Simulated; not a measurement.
Coupled-cluster diagnostics for the cluster Re2Te3.

Geometry of the singlet (PBE-D4/def2-SVP):

```xyz
5

Re    1.448    0.820    0.384
Re   -1.448   -0.820   -0.383
Te   -0.466   -0.072    1.915
Te    1.043   -1.461   -0.816
Te   -0.577    1.533   -1.099
```

In the def2 sets Re, Te take a core potential; there is no spin–orbit coupling. Correlated methods freeze 12 core orbitals; core or outer-core shells of Re, Te are correlated, in sets that lack core-valence functions. No other spin state of charge 0 was run. Another isomer (singlet) lies 3.15 eV lower at PBE0-D4/def2-TZVP; other spin states weren't run for this one.

(1) Estimate the CCSD(T) correlation energy, the shares of MP2 and (T), T1 and the reference's ⟨S²⟩ for: charge 0, singlet, own geometry in def2-SVP; and the rough time on 4 threads of Arm Neoverse V1 on a shared host.

Results:

(1) 
```tsv
state	basis	correlation (eV)	MP2 share (%)	(T) share (%)	T1	⟨S²⟩ (pure)	wall time	remarks
charge 0, singlet, own geometry	def2-SVP	-36.718	80.9	18.9	0.155	0.00 (0.00)	5.4 min	flagged by the program, large T1 (0.155), restricted SCF unstable
```
Customary marks for T1 are 0.02 (closed shells), 0.045 (open shells) and about 0.05 (3d metals). T1 exceeds 0.02 in 1 of 1 rows and 0.045 in 1; the higher it lies, the less the single-reference result can be trusted.
